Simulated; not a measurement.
Species: the californium ion Cf+. Configuration: [Rn] 5f11 (not the ground configuration). All-electron calculation, scalar-relativistic Kohn-Sham, PBE, spin-polarised, spherical densities, point nucleus; open shells are filled with parallel spins first (spin-orbit coupling, left out, can overturn this in heavy ions). Program: a radial shooting solver on a logarithmic mesh with Libxc functionals.

Radial electron density D(r) = 4 pi r^2 rho(r):

r (bohr)  D(r) (e/bohr)   spin D(r)
0.001065          34.02  -0.0000260
0.00124           40.60  -0.0000307
0.001432          47.74  -0.0000356
0.001654          55.80  -0.0000411
0.001925          65.30  -0.0000473
0.002224          75.15  -0.0000533
0.002589          86.29  -0.0000597
0.00299           97.28  -0.0000653
0.003481          108.9  -0.0000704
0.00402           119.5  -0.0000739
0.004642          129.0  -0.0000756
0.005404          137.2  -0.0000751
0.006241          142.4  -0.0000723
0.007266          144.8  -0.0000676
0.008391          143.9  -0.0000631
0.009769          139.9  -0.0000616
0.01128           134.4  -0.0000683
0.01303           128.9  -0.0000899
0.01517           125.8   -0.000139
0.01752           127.6   -0.000222
0.02039           136.3   -0.000360
0.02355           150.9   -0.000550
0.02742           169.9   -0.000815
0.03166           186.4    -0.00110
0.03657           195.7    -0.00133
0.04257           193.7    -0.00119
0.04916           181.4   0.0000664
0.05724           164.8     0.00442
0.0661            155.8      0.0148
0.07695           160.6      0.0389
0.08887           176.1      0.0831
0.1026            189.8       0.158
0.1195            187.1       0.279
0.138             165.0       0.430
0.1606            135.6       0.604
0.1855            121.6       0.735
0.216             128.2       0.768
0.2494            140.4       0.651
0.2881            137.7       0.403
0.3354            112.3       0.112
0.3873            80.21     -0.0127
0.4509            56.75       0.198
0.5207            49.29       0.774
0.6062            48.27        1.64
0.7001            44.74        2.41
0.8085            37.06        2.89
0.9412            28.06        2.93
1.087             21.42        2.60
1.265             16.46        2.03
1.461             12.64        1.44
1.701             8.914       0.897
1.965             5.792       0.520
2.269             3.369       0.274
2.642             1.685       0.126
3.051            0.7887      0.0554
3.552            0.3251      0.0203
4.102            0.1336     0.00594
4.775           0.05080    0.000175
5.515           0.01969    -0.00120

D(r) has 4 maxima, at r = 0.00744, 0.0387, 0.109, 0.264 bohr, and minima at 0.0155, 0.0683, 0.190 bohr, inside which lie 1.82, 10.77, 30.25 electrons.

Run time: the run behind this needed 0.51 s of wall time on one thread (processor not recorded).
